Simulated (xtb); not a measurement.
C$_{2}$H$_{5}$S, doublet, at a GFN2-xTB geometry.

Here is a job for xtb.
```
$ xtb mol.xyz --gfn 2 --uhf 1 --gbsa thf --json

# file mol.xyz
8

C      1.48255365     0.65932309    -0.01655837
C     -0.03154429     0.78395239     0.00248490
S     -0.84471660    -0.82371473     0.00823708
H     -0.37104627     1.31200621     0.89543533
H     -0.39297317     1.31674827    -0.87896880
H      1.93395512     1.64948226    -0.01949031
H      1.83064329     0.11841436     0.86042594
H      1.80883038     0.12313177    -0.90475459
```

Q: Predict the dipole moment from GFN2-xTB with GBSA(thf) (xtb 6.7.1).

A: 2.80 D

Q: What is the computed total energy (GFN2-xTB with GBSA(thf))?

A: -10.0381 Eh

Q: What is the computed partial charges in atom order (GFN2-xTB with GBSA(thf))?

A: C1 -0.12, C2 0.00, S3 -0.20, H4 0.07, H5 0.07, H6 0.06, H7 0.06, H8 0.06
